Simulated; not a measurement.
Calculated with an electronic-structure code (gas phase, PBE0-D4/def2-TZVP geometries, no zero-point term in ΔE). CBS: MP2 limit from def2 TZ/QZ plus the TZ coupled-cluster correction, frozen cores. Functionals use def2-TZVPP. B3LYP here is the variant with VWN-RPA as its local correlation; programs differ in this. HSE06 is defined as in plane-wave codes. For Se outer-core shells are correlated without core-valence functions, which leaves a few kJ/mol of doubt a bond. Scalar relativity is left out up to krypton. One conformer a species, not always the lowest.

`Cl[SiH2][SeH]` + ethanol → `CCO[SiH2]Cl` + H₂Se  (ligand exchange at the Si–Se bond)

| level | ΔE (kJ/mol) | difference from CCSD(T)/CBS |
| --- | --- | --- |
| LDA (SPW92) | -45.2 | 3.2 |
| PBE-D4 | -37.9 | 10.5 |
| revPBE-D4 | -38.3 | 10.1 |
| BLYP-D4 | -52.7 | -4.3 |
| B97M-V | -54.6 | -6.2 |
| PBE0-D4 | -39.9 | 8.5 |
| B3LYP-D4 | -53.5 | -5.1 |
| r2SCANh-D4 | -48.4 | 0.0 |
| r2SCAN0-D4 | -48.0 | 0.4 |
| HSE06-D4 | -39.4 | 9.0 |
| BHLYP-D4 | -56.2 | -7.8 |
| CAM-B3LYP-D4 | -59.9 | -11.5 |
| ωB97X-V | -51.5 | -3.1 |
| B2PLYP | -53.6 | -5.2 |
| PBE-QIDH | -44.8 | 3.6 |
| PBE | -36.7 | 11.7 |
| revPBE | -33.6 | 14.8 |
| BLYP | -50.6 | -2.2 |
| r2SCAN | -47.8 | 0.6 |
| PBE0 | -38.7 | 9.7 |
| B3LYP | -52.1 | -3.7 |
| r2SCANh | -47.4 | 1.0 |
| r2SCAN0 | -47.0 | 1.4 |
| HSE06 | -38.3 | 10.1 |
| BHLYP | -56.9 | -8.5 |
| CAM-B3LYP | -58.7 | -10.3 |
| LC-ωPBE | -46.1 | 2.3 |
| RPA@PBE/def2-TZVPP | -55.2 | -6.8 |
| HF/def2-SVP | -57.6 | -9.2 |
| CCSD/def2-SVP | -56.1 | -7.7 |
| CCSD(T)/def2-SVP | -55.7 | -7.3 |
| HF/def2-TZVPP | -62.0 | -13.6 |
| MP2/def2-TZVPP | -50.9 | -2.5 |
| SCS-MP2/def2-TZVPP | -54.8 | -6.4 |
| CCSD(T)/def2-TZVPP | -53.4 | -5.0 |
| MP2/def2-QZVPP | -48.6 | -0.2 |
| SCS-MP2/def2-QZVPP | -52.8 | -4.4 |
| HF/CBS(def2) | -63.8 | -15.4 |
| MP2/CBS(def2) | -45.9 | 2.5 |
| CCSD/CBS(def2) | -49.7 | -1.3 |
| CCSD(T)/CBS | -48.4 | 0 |

Largest T1 diagnostic among the species: 0.010.

Leaving LDA and LC-ωPBE aside and taking each functional with its dispersion term where it has one, the values spread over 22.0 kJ/mol, from CAM-B3LYP-D4 to PBE-D4. LDA lies −8.5 kJ/mol from PBE without D4. At CCSD(T), def2-SVP lies −7.3 kJ/mol from the extrapolated value and def2-TZVPP −5.0 kJ/mol. From BLYP to BHLYP (50 % exact exchange), in def2-TZVPP and without D4, ΔE moves by −6.3 kJ/mol.

CCSD(T)/CBS has its own doubt, a few kJ/mol and more with outer-core shells, so smaller differences from it don't rank the levels.

Wall times of runs on species here (3 to 12 atoms): LC-wPBE/def2-TZVPP single point, 0.72 s on 2 threads; CCSD(T)/def2-SVP single point (4 runs), 0.51 to 10 s each on 2 to 4 threads; CAM-B3LYP-D4/def2-TZVPP single point (4 runs), 0.98 to 7 s each on 2 to 4 threads; r2SCAN0-D4/def2-TZVPP single point (4 runs), 1.3 to 11 s each on 2 to 4 threads; CCSD(T)/def2-QZVPP single point, 7.5 s on 2 threads; PBE0-D4/def2-TZVP vibrational analysis (4 runs), 4.5 s to 5.1 min each on 2 to 4 threads. They ran on AMD EPYC 7R13 or Arm Neoverse N1 (where recorded). Some hosts were shared, so the times are rough. The program was a development build.
